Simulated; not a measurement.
Trial structure: W(O)F3, multiplicity 2.

```xyz
5

W      0.1753     0.1376     0.0667
O      1.2864     0.7773    -0.9438
F      0.9816    -1.4047     0.7541
F     -1.3249    -0.9908    -0.0618
F     -1.1183     1.4806     0.1848
```
Charge 0, spin multiplicity 2.

Q: Describe the outcome of relaxing it with B3LYP (VWN5)/def2-TZVP with def2 ECPs, unrestricted as run.

A: After 7 energy evaluations the energy has fallen by 0.56 eV and the intended bonds are there, in a shape that is four-coordinate with largest angles of 134° and 130°. The end point (Cs): minimum.

Final distances W1–O2 1.699 Å, W1–F3 1.858 Å, W1–F4 1.885 Å, W1–F5 1.858 Å; angles at W1 96, 96, 103, 103, 130, 134°.

No other multiplicity that converged ends lower. At the end point <S²> = 0.75. Spin–orbit coupling is left out, which matters for heavy atoms. Bonds are judged by distance (1.2 times the sum of covalent radii, 1.32 for bridging hydrogen, 1.5 where pieces are held stiffly; atoms across a flat four-ring of two O, N, S or halogen bridges, and doubly bridged s-block atoms, are not joined).
